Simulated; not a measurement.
All-electron atom: Au3+ in [Kr] 4d10 4f14 5s2 5p5.75 5d8 6p0.25 (fractional occupations, a model configuration).

All-electron calculation, Dirac Kohn-Sham, PBE, spin-unpolarised, spherical densities, point nucleus; open shells fill j = l - 1/2 first. Program: a radial shooting solver on a logarithmic mesh with Libxc functionals.

Energy parts (hartree):
| part | energy |
|---|---|
| total | -19045.1703 |
| kinetic | 21889.7267 |
| electron-nucleus | -47876.5858 |
| Hartree | 7305.9041 |
| exchange-correlation | -364.2153 |

Orbitals (lengths in bohr, moments of r in powers of bohr):
orbital  occ.  eigenvalue (hartree)      <r>  small-component weight
1s1/2       2             -2965.492  0.01686                9.01e-02
2s1/2       2             -523.9596  0.07044                2.06e-02
2p1/2       2             -502.4206  0.05798                2.07e-02
2p3/2       4             -434.9516  0.06653                1.84e-02
3s1/2       2             -124.7319   0.1833                6.89e-03
3p1/2       2             -115.0665   0.1736                6.83e-03
3p3/2       4             -100.1775   0.1893                6.17e-03
3d3/2       4             -84.16733   0.1648                6.05e-03
3d5/2       6             -80.96805   0.1696                5.87e-03
4s1/2       2             -28.17581   0.4068                2.33e-03
4p1/2       2             -24.05598   0.4094                2.24e-03
4p3/2       4             -20.48542   0.4434                1.98e-03
4d3/2       4             -13.75487   0.4519                1.78e-03
4d5/2       6             -13.08999   0.4630                1.71e-03
5s1/2       2              -5.36166   0.9237                5.91e-04
4f5/2       6              -4.45922   0.4946                1.34e-03
4f7/2       8              -4.31899   0.5016                1.31e-03
5p1/2       2              -4.01865   0.9952                5.08e-04
5p3/2    3.75              -3.39970    1.088                4.32e-04
5d3/2       4              -1.57569    1.399                2.62e-04
5d5/2       4              -1.50644    1.442                2.47e-04
6s1/2       0              -1.24438    2.268                1.08e-04
6p1/2    0.25              -0.94450    2.627                8.06e-05
6p3/2       0              -0.86441    2.840                7.03e-05
5f5/2       0              -0.38143    4.001                2.52e-05
5f7/2       0              -0.38065    4.017                2.49e-05

The highest occupied level is 6p1/2 at -25.701 eV. The configuration is held as typed, so some empty levels lie below it. Summed over all electrons, <r^2> = 38.73 bohr^2, which gives a Langevin (diamagnetic) susceptibility term of -30.7 x 10^-6 cm^3/mol.

Cost: the run behind this took 0.24 s (wall time) on one thread (processor not recorded).
